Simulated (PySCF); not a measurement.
## Vibration and rotation of BAt

RHF-CCSD(T) constants of BAt, ¹Σ⁺ (singlet), closed shell (basis B aug-cc-pVDZ, At aug-cc-pVDZ-PP with ECP60; scalar-relativistic core potentials; PySCF 2.14; masses 11.0093 and 209.9871 u):

```
ωe              : 525.5 cm⁻¹
ωexe            : 2.49 cm⁻¹
Be              : 0.31538 cm⁻¹
αe              : 0.00230 cm⁻¹
D (centrifugal) : 4.54e-07 cm⁻¹
De to B + At    : 3.18 eV
```

Estimate the standard entropy (1 bar) and heat capacity of the ideal gas at 298.15 K, rigid rotor with B0 and harmonic oscillator at the fundamental.

Translation (Sackur–Tetrode, M = 221.00 u): 176.2 J/(mol K). Rotation: q = kT/(σB0) = 659 with σ = 1, 62.3. Vibration: x = hcν0/kT = 2.51, 2.55. S° = 241.0 J/(mol K); Cp = 7R/2 + 5.04 = 34.1 J/(mol K).

Correlated steps freeze 5 core orbitals. Correlated levels converge slowly with the basis: in double zeta they bind strong bonds too weakly, by up to about 1 eV, and carry superposition errors of some tenths. Spin–orbit coupling is left out, which matters for elements this heavy, above all for dissociation energies. Where the molecule has an RHF reference, its open-shell atoms are computed with UHF.
